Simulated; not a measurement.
Problem. Species: the uranium ion U2+. Configuration: [Hg] 5f4 6p5.75 6d0.25 (fractional occupations, a model configuration). Method: scalar-relativistic Kohn-Sham, SCAN, spin-unpolarised, spherical densities, finite nucleus; meta-GGA in the generalised Kohn-Sham scheme; Fermi nuclear charge, rms radius 5.8571 fm; computed with a radial shooting solver on a logarithmic mesh with Libxc functionals. Some entries of the table are withheld. Estimate them.

orbital,occ.,eigenvalue (hartree),<1/r> (bohr^-1)
1s,2,-4264.963,122.6
2s,2,-799.1122,(1)
2p,6,(2),24.16
3s,2,-202.6124,10.67
3p,6,-165.0067,9.325
3d,10,(3),8.643
4s,2,-52.19101,4.648
4p,6,-39.85824,4.097
4d,10,-27.35624,3.699
4f,14,-14.15165,3.352
5s,2,-11.87528,(4)
5p,6,-8.07904,1.804
5d,10,-4.03946,(5)
6s,2,-2.17025,0.8837
6p,5.75,-1.27933,0.7007
5f,4,-0.50347,0.8879
6d,0.25,-0.48097,(6)

Solution. 
(1) 2s <1/r> (bohr^-1): 28.92
(2) 2p eigenvalue (hartree): -664.2455
(3) 3d eigenvalue (hartree): -132.1889
(4) 5s <1/r> (bohr^-1): 2.086
(5) 5d <1/r> (bohr^-1): 1.493
(6) 6d <1/r> (bohr^-1): 0.4499

Cost: the calculation behind this took 0.23 s on one thread (processor not recorded).
